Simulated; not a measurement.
Consider the redistribution: `[NH2][Al]([F])[SiH3]` + `[F][AlH][CH2]CCl` → `[SiH3][AlH][CH2]CCl` + `[NH2][Al]([F])[F]`.

Gas-phase electronic energies from the program, PBE0-D4/def2-TZVP geometries. CBS: MP2 limit from def2 TZ/QZ plus the TZ coupled-cluster correction, frozen cores. DFT in def2-TZVPP. One conformer a species, not always the lowest.

(1) Is it downhill or uphill in electronic energy at CCSD(T)/CBS, and by how much? (Best estimate.)

(2) What do these levels give: PBE0-D4, HF/def2-TZVPP, SCS-MP2/def2-TZVPP, HF/def2-QZVPP, SCS-MP2/def2-QZVPP, HF/CBS(def2)? (Estimate.)

Largest T1 diagnostic among the species: 0.013.

## Answers

(1) Computed: Uphill: ΔE = +15.5 kJ/mol.

(2) Computed: PBE0-D4 16.1, HF/def2-TZVPP 15.8, SCS-MP2/def2-TZVPP 15.3, HF/def2-QZVPP 15.7, SCS-MP2/def2-QZVPP 15.6, HF/CBS(def2) 15.7 kJ/mol.

The D4 term adds −3.2 kJ/mol with B3LYP and −1.9 kJ/mol with PBE0; it sums over pairs of atoms, weighted by their polarisabilities, and B3LYP, whose exchange is more repulsive, gets the larger term. From PBE to PBE0 (25 % exact exchange), in def2-TZVPP and without D4, ΔE moves by −3.0 kJ/mol.

B3LYP here is the variant with VWN-RPA as its local correlation; programs differ in this.

Wall times of runs on species here (6 to 13 atoms): PBE0-D4/def2-TZVPP single point (4 runs), 1.1 to 4.9 s each; PBE0-D4/def2-TZVP vibrational analysis (3 runs), 30 s to 2.7 min each. They ran on 2 to 4 threads of various Arm Neoverse and Intel Xeon processors (where recorded). Some hosts were shared, so the times are rough. The program was a development build.
